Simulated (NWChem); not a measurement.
Species: AlH2OCl3; SMILES of its parts O.[Cl][Al]([Cl])[Cl]

```xyz
7

Al    -0.0015    -0.0649     0.0320
Cl    -0.0501    -2.1662     0.2143
Cl     1.8417     0.9298     0.4508
Cl    -1.7966     1.0145     0.4509
O      0.0081     0.3487    -1.9067
H     -0.7677     0.9313    -2.0669
H      0.8095     0.8956    -2.0667
```
Atoms are numbered in this order, from 1.

Program: NWChem. Structure relaxed at the PBE-D3(BJ)/def2-SVP level.

Problem. Among these, which level gives the lowest value of “orbital gap (eV)”?
A. PBE/cc-pVTZ
B. PBE/aug-cc-pVDZ
C. PBE/cc-pVDZ

Solution. B, PBE/aug-cc-pVDZ. Values: PBE/aug-cc-pVDZ 5.34; PBE/cc-pVTZ 5.72; PBE/cc-pVDZ 5.84
